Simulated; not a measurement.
Start from `C[N]([GaH2])CF` and change one atom or group to get `C[N]([SiH3])[GaH2]`.

PBE0-D4/def2-TZVP geometries, multiplicity 1. Each molecule was computed in one conformer, which needn't be the lowest.

Scalar relativity is left out up to krypton.

| property | `C[N]([GaH2])CF` |
| --- | --- |
| HOMO energy (B3LYP/def2-TZVPP) / eV | -6.96 |
| LUMO energy (PBE0/def2-TZVPP) / eV | -1.17 |
| size of the dipole moment (ωB97M-V/def2-TZVPP) / D | 1.80 |
| size of the dipole moment (PBE/def2-TZVPP) / D | 1.64 |
| HOMO energy (ωB97M-V/def2-TZVPP) / eV | -9.44 |
| HOMO–LUMO gap (ωB97M-V/def2-TZVPP) / eV | 9.94 |

Q: Give the same properties after the change, and the shifts. (Estimate.)

A: The calculation gave: 
```json
{"property": "HOMO energy (B3LYP/def2-TZVPP) / eV", "`C[N]([SiH3])[GaH2]`": "-6.89", "shift": "0.07"}
{"property": "LUMO energy (PBE0/def2-TZVPP) / eV", "`C[N]([SiH3])[GaH2]`": "-1.10", "shift": "0.07"}
{"property": "size of the dipole moment (ωB97M-V/def2-TZVPP) / D", "`C[N]([SiH3])[GaH2]`": "0.86", "shift": "-0.94"}
{"property": "size of the dipole moment (PBE/def2-TZVPP) / D", "`C[N]([SiH3])[GaH2]`": "0.85", "shift": "-0.79"}
{"property": "HOMO energy (ωB97M-V/def2-TZVPP) / eV", "`C[N]([SiH3])[GaH2]`": "-9.35", "shift": "0.09"}
{"property": "HOMO–LUMO gap (ωB97M-V/def2-TZVPP) / eV", "`C[N]([SiH3])[GaH2]`": "9.91", "shift": "-0.03"}
```

Dipoles are sizes alone; their direction can turn.

Positive LUMOs are unbound, so they and the gaps depend on the basis.

B3LYP here is the variant with VWN-RPA as its local correlation; programs differ in this.

Wall times of runs on species here (12 atoms): PBE0-D4/def2-TZVPP single point (2 runs), 3.5 to 4.2 s each; B97M-V/def2-TZVPP single point (2 runs), 8.5 to 11 s each; wB97M-V/def2-TZVPP single point (2 runs), 11 to 16 s each; PBE0-D4/def2-TZVP relaxation (2 runs), 30 to 91 s each; PBE0-D4/def2-TZVP vibrational analysis (2 runs), 2.7 to 2.8 min each. They ran on 4 threads of Arm Neoverse V2 or Intel Xeon Platinum 8488C. The hosts were shared, so the times are rough. The program was a development build.
